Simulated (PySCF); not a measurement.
Telling isomers of C5H6O2 apart by NMR

Theoretical values (PySCF 2.14.0 with density-fitted response routines): GFN2-xTB structure, GIAO PBE0/pcSseg-1 shieldings. No solvent, fast rotation and ring inversion assumed for equivalent nuclei, single conformer, non-relativistic Hamiltonian.

δ = σ(ref) − σ, references computed at the same level: TMS for 1H (σref 31.72) and 13C (σref 186.93). Where no couplings were computed, multiplicities follow the n + 1 count of equivalent neighbours, and m marks all less simple cases (inequivalent or close neighbours, rings, F or P nearby). Shifts are as computed. Against solution values, carbons near 30 ppm lie about +3 ppm off and those near 130 ppm about +5 ppm (rms about the fit 2.1 ppm; single classes can miss by 10 ppm). Of 1328 compounds with measured shifts, 309 miss one by over three times the rms of a fit or turn the order of signals round; such compounds aren't used in these exercises. Signals without a measured value on file couldn't be tested in this way; 1H shifts scatter by 0.2 ppm about their fit, and single ones miss by 0.5 ppm.

(1) Tabulate the signals of `C=COC(=O)C=C`, `C=C=CC(=O)OC`, `C=C[C@H]1OCC1=O` and their relative energies.

(2) What is the quickest way to tell C=COC(=O)C=C from C=C[C@H]1OCC1=O?

(3) What is the quickest way to tell C=COC(=O)C=C from C=C=CC(=O)OC?

(4) What is the quickest way to tell C=C=CC(=O)OC from C=C[C@H]1OCC1=O?

## Answers

(1) 
```json
{"SMILES": "C=COC(=O)C=C", "carbon types": "1×C 2×CH 2×CH2", "δC": "168.2, 149.4, 143.1, 135.8, 102.4", "δH": "8.01 (m, 1H), 7.10 (m, 1H), 6.36 (m, 1H), 6.34 (m, 1H), 5.17 (m, 1H), 4.91 (m, 1H)", "E rel. (kcal/mol)": "0.0"}
{"SMILES": "C=C=CC(=O)OC", "carbon types": "2×C 1×CH 1×CH2 1×CH3", "δC": "230.3, 172.5, 91.9, 83.0, 53.5", "δH": "5.73 (m, 1H), 5.39 (m, 2H), 3.93 (s, 3H)", "E rel. (kcal/mol)": "10.3"}
{"SMILES": "C=C[C@H]1OCC1=O", "carbon types": "1×C 2×CH 2×CH2", "δC": "209.3, 138.7, 121.3, 108.2, 91.3", "δH": "6.10 (m, 1H), 6.09 (m, 1H), 6.04 (m, 1H), 5.73 (m, 1H), 5.53 (m, 1H), 5.46 (m, 1H)", "E rel. (kcal/mol)": "20.5"}
```

Energies are electronic energies at PBE0/pcSseg-1 on these geometries, without zero-point or thermal terms, each for the one conformer computed, which needn't be the lowest.

(2) Both give the same number of carbon signals, with the same numbers of each carbon type, so the positions decide. The first has an ester carbonyl carbon (C) at 168.2 ppm, the second a ketone carbonyl carbon (C) at 209.3 ppm. In the proton spectra the most deshielded non-exchanging signals are 8.01 (m, 1H) and 6.10 (m, 1H).

(3) Both give the same number of carbon signals, but DEPT or the intensities differ. The first has a β carbon of a C=C–C=O unit (CH2) at 143.1 ppm, the second a central carbon of an allene (C) at 230.3 ppm. Their most deshielded carbons lie at 168.2 and 230.3 ppm. In the proton spectra the most deshielded non-exchanging signals are 8.01 (m, 1H) and 5.73 (m, 1H).

(4) Both give the same number of carbon signals, but DEPT or the intensities differ. The first has a methyl carbon bonded to O (CH3) at 53.5 ppm, the second an alkene CH at 138.7 ppm. Their most deshielded carbons lie at 230.3 and 209.3 ppm.

Run times: 3 timed runs behind this (PBE0/pcSseg-1 NMR shielding; inputs of 13 atoms) needed 12 to 16 s of wall time each, on one thread of Arm Neoverse V2. The hosts were shared with other jobs, which can slow a run.
